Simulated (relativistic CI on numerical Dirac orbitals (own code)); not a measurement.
Cm28+: computed level list

Calculated at this level of theory: Dirac-Coulomb-Breit CI, orbitals from a KLI potential per configuration, QED by a radiative potential, unscaled Slater integrals (own radial code, finite nucleus).

Configuration list (outside the closed core [Kr] 4d10 4f14): 5s2 5p6, 5s2 5p5 5d, 5s 5p6 5d, 5s2 5p5 5f, 5s2 5p5 5g, 5s 5p6 5f, 5s2 5p5 6s, 5s 5p6 5g, 5s2 5p5 6p, 5p6 5d2, 5p5 5d3, 5p5 5d2 5f, 5p5 5d2 5g, 5p5 5d2 6s. Double excitations out of closed p, d and f shells are left out; levels of such configurations are missing from the list, as are those of other unlisted configurations, and high levels can miss mixing partners. These lack a partner that the ground configuration has and come out too high: 5s2 5p5 6p.

| No. | Configuration | Term | J | E (eV) | % | Next component (%) | jj configuration (%) |
| --- | --- | --- | --- | --- | --- | --- | --- |
| 1 | 5s2 5p6 | 1S | 0 | 0.000 | 100 |  | closed (100) |
| 2 | 5s2 5p5 5d | 3P° | 0 | 109.016 | 100 |  | 5p3/2^3 5d3/2 (100) |
| 3 | 5s2 5p5 5d | 3P° | 1 | 112.276 | 72 | 27 3D° | 5p3/2^3 5d3/2 (94) |
| 4 | 5s2 5p5 5d | 3F° | 3 | 114.143 | 57 | 35 1F° | 5p3/2^3 5d3/2 (100) |
| 5 | 5s2 5p5 5d | 3D° | 2 | 115.043 | 54 | 19 3F° | 5p3/2^3 5d3/2 (99) |
| 6 | 5s2 5p5 5d | 3F° | 4 | 126.938 | 100 |  | 5p3/2^3 5d5/2 (100) |
| 7 | 5s2 5p5 5d | 1D° | 2 | 128.706 | 48 | 42 3P° | 5p3/2^3 5d5/2 (99) |
| 8 | 5s2 5p5 5d | 3D° | 3 | 132.310 | 69 | 30 1F° | 5p3/2^3 5d5/2 (100) |
| 9 | 5s2 5p5 5d | 1P° | 1 | 144.384 | 48 | 34 3D° | 5p3/2^3 5d5/2 (91) |
| 10 | 5s2 5p5 5d | 3F° | 2 | 200.876 | 72 | 22 1D° | 5p1/2 5p3/2^4 5d3/2 (100) |
| 11 | 5s2 5p5 5d | 1P° | 1 | 214.186 | 51 | 38 3D° | 5p1/2 5p3/2^4 5d3/2 (97) |
| 12 | 5s2 5p5 5d | 3P° | 2 | 216.836 | 44 | 38 3D° | 5p1/2 5p3/2^4 5d5/2 (100) |
| 13 | 5s2 5p5 5d | 3F° | 3 | 218.314 | 42 | 35 1F° | 5p1/2 5p3/2^4 5d5/2 (100) |
| 14 | 5s2 5p5 5f | 3D | 1 | 266.256 | 76 | 24 5s 5p6 5d 3D | 5p3/2^3 5f5/2 (76) |
| 15 | 5s2 5p5 5f | 3D | 2 | 270.310 | 63 | 19 5s 5p6 5d 3D | 5p3/2^3 5f5/2 (58) |
| 16 | 5s2 5p5 5f | 3G | 4 | 275.122 | 57 | 37 1G | 5p3/2^3 5f5/2 (100) |
| 17 | 5s2 5p5 5f | 3F | 3 | 275.970 | 53 | 33 3D | 5p3/2^3 5f5/2 (55) |
| 18 | 5s2 5p5 5f | 3G | 5 | 276.981 | 100 |  | 5p3/2^3 5f7/2 (100) |
| 19 | 5s2 5p5 5f | 1F | 3 | 278.011 | 61 | 19 3G | 5p3/2^3 5f7/2 (53) |
| 20 | 5s2 5p5 5f | 3F | 4 | 281.399 | 68 | 28 1G | 5p3/2^3 5f7/2 (100) |
| 21 | 5s2 5p5 5f | 1D | 2 | 283.739 | 54 | 39 3F | 5p3/2^3 5f7/2 (58) |
| 22 | 5s 5p6 5d | 3D | 1 | 290.421 | 76 | 24 5s2 5p5 5f 3D | 5s 5d3/2 (76) |
| 23 | 5s 5p6 5d | 3D | 2 | 290.669 | 49 | 29 1D | 5s 5d3/2 (78) |
| 24 | 5s2 5p5 6s | 3P° | 2 | 294.175 | 100 |  | 5p3/2^3 6s (100) |
| 25 | 5s2 5p5 6s | 1P° | 1 | 295.658 | 66 | 34 3P° | 5p3/2^3 6s (100) |
| 26 | 5s 5p6 5d | 3D | 3 | 301.519 | 90 | 4 5s2 5p5 5f 3F | 5s 5d5/2 (90) |
| 27 | 5s 5p6 5d | 1D | 2 | 305.811 | 70 | 27 3D | 5s 5d5/2 (95) |
| 28 | 5s2 5p5 6p | 3P | 1 | 329.806 | 48 | 34 3S | 5p3/2^3 6p1/2 (100) |
| 29 | 5s2 5p5 6p | 3D | 2 | 330.416 | 51 | 34 1D | 5p3/2^3 6p1/2 (100) |
| 30 | 5s2 5p5 5f | 3G | 3 | 363.192 | 72 | 19 1F | 5p1/2 5p3/2^4 5f5/2 (100) |
| 31 | 5s2 5p5 6p | 3D | 3 | 366.620 | 100 |  | 5p3/2^3 6p3/2 (100) |
| 32 | 5s2 5p5 6p | 1P | 1 | 366.657 | 55 | 35 3S | 5p3/2^3 6p3/2 (100) |
| 33 | 5s2 5p5 5f | 3F | 2 | 367.505 | 39 | 33 1D | 5p1/2 5p3/2^4 5f5/2 (89) |
| 34 | 5s2 5p5 5f | 3G | 4 | 367.843 | 39 | 34 1G | 5p1/2 5p3/2^4 5f7/2 (100) |
| 35 | 5s2 5p5 5f | 3D | 3 | 367.872 | 51 | 30 3F | 5p1/2 5p3/2^4 5f7/2 (98) |
| 36 | 5s2 5p5 6p | 3P | 2 | 368.837 | 60 | 29 1D | 5p3/2^3 6p3/2 (90) |
| 37 | 5s2 5p5 6p | 1S | 0 | 372.640 | 61 | 39 3P | 5p3/2^3 6p3/2 (100) |
| 38 | 5s2 5p5 6s | 3P° | 0 | 383.180 | 100 |  | 5p1/2 5p3/2^4 6s (100) |
| 39 | 5s2 5p5 6s | 3P° | 1 | 383.826 | 66 | 34 1P° | 5p1/2 5p3/2^4 6s (100) |
| 40 | 5s2 5p5 5g | 3F° | 2 | 405.663 | 96 | 4 5s 5p6 5f 3F° | 5p3/2^3 5g7/2 (96) |
| 41 | 5s2 5p5 5g | 3F° | 3 | 407.532 | 75 | 12 3G° | 5p3/2^3 5g9/2 (53) |
| 42 | 5s2 5p5 5g | 3H° | 6 | 408.649 | 100 |  | 5p3/2^3 5g9/2 (100) |
| 43 | 5s2 5p5 5g | 3H° | 5 | 409.611 | 56 | 40 1H° | 5p3/2^3 5g7/2 (100) |
| 44 | 5s2 5p5 5g | 3F° | 4 | 410.093 | 45 | 31 3G° | 5p3/2^3 5g9/2 (92) |
| 45 | 5s2 5p5 5g | 1G° | 4 | 411.991 | 41 | 31 3G° | 5p3/2^3 5g7/2 (94) |
| 46 | 5s2 5p5 5g | 3G° | 5 | 412.587 | 68 | 26 1H° | 5p3/2^3 5g9/2 (100) |
| 47 | 5s2 5p5 5g | 1F° | 3 | 413.235 | 56 | 44 3G° | 5p3/2^3 5g7/2 (54) |
| 48 | 5s2 5p5 6p | 3D | 1 | 418.961 | 73 | 24 1P | 5p1/2 5p3/2^4 6p1/2 (100) |
| 49 | 5s2 5p5 6p | 3P | 0 | 423.341 | 61 | 39 1S | 5p1/2 5p3/2^4 6p1/2 (100) |
| 50 | 5s 5p6 5f | 3F° | 3 | 448.843 | 75 | 21 1F° | 5s 5f5/2 (92) |
| 51 | 5s 5p6 5f | 3F° | 2 | 449.212 | 96 | 4 5s2 5p5 5g 3F° | 5s 5f5/2 (96) |
| 52 | 5s 5p6 5f | 3F° | 4 | 450.871 | 96 | 2 5s2 5p5 5g 3G° | 5s 5f7/2 (96) |
| 53 | 5s 5p6 5f | 1F° | 3 | 454.116 | 78 | 21 3F° | 5s 5f7/2 (93) |
| 54 | 5s2 5p5 6p | 3P | 1 | 456.176 | 51 | 28 3S | 5p1/2 5p3/2^4 6p3/2 (100) |
| 55 | 5s2 5p5 6p | 3D | 2 | 456.597 | 49 | 33 1D | 5p1/2 5p3/2^4 6p3/2 (100) |
| 56 | 5s2 5p5 5g | 3H° | 4 | 498.424 | 71 | 17 1G° | 5p1/2 5p3/2^4 5g7/2 (99) |
| 57 | 5s2 5p5 5g | 3H° | 5 | 499.343 | 38 | 33 1H° | 5p1/2 5p3/2^4 5g9/2 (100) |
| 58 | 5s2 5p5 5g | 3F° | 4 | 499.561 | 55 | 25 3G° | 5p1/2 5p3/2^4 5g9/2 (97) |
| 59 | 5s2 5p5 5g | 3G° | 3 | 500.980 | 42 | 34 1F° | 5p1/2 5p3/2^4 5g7/2 (99) |
| 60 | 5p6 5d2 | 3F | 2 | 573.473 | 75 | 22 1D | 5d3/2^2 (99) |
| 61 | 5p6 5d2 | 3P | 0 | 579.372 | 73 | 26 1S | 5d3/2^2 (97) |
| 62 | 5s 5p6 5g | 1G | 4 | 582.330 | 66 | 19 3G | 5s 5g7/2 (75) |
| 63 | 5s 5p6 5g | 3G | 3 | 582.494 | 100 |  | 5s 5g7/2 (100) |
| 64 | 5s 5p6 5g | 3G | 4 | 582.578 | 81 | 15 1G | 5s 5g9/2 (79) |
| 65 | 5s 5p6 5g | 3G | 5 | 582.581 | 100 |  | 5s 5g9/2 (100) |
| 66 | 5p6 5d2 | 3F | 3 | 587.932 | 99 | 1 5p5 5d2 5f 3F | 5d3/2 5d5/2 (99) |
| 67 | 5p6 5d2 | 3P | 2 | 590.742 | 50 | 31 1D | 5d3/2 5d5/2 (98) |
| 68 | 5p6 5d2 | 3P | 1 | 591.597 | 99 | 1 5p5 5d2 5f 3P | 5d3/2 5d5/2 (99) |
| 69 | 5p6 5d2 | 1G | 4 | 593.386 | 46 | 36 3F | 5d3/2 5d5/2 (77) |
| 70 | 5p6 5d2 | 3F | 4 | 605.116 | 61 | 36 1G | 5d5/2^2 (93) |

Energies count from the lowest computed level; ° marks odd parity. Filled j subshells are mostly left out of the jj labels.

The mean weight of the leading LS term, summed over parents, in these 70 levels is 68 %, and that of the leading jj configuration (from the same eigenvectors) 92 %, so jj coupling describes them better and the LS labels are nominal.

At this charge energies of transitions that change n are usually good to better than 1 %, and those within a shell (Δn = 0) to a few per cent.

LS names give the leading component of a level, which can be under half, so a name can repeat, a term be missing and a line seem to break the LS rules.

The run behind this took 1.6 s on one thread of Arm Neoverse V1. The host was shared with other jobs, which can slow a run.
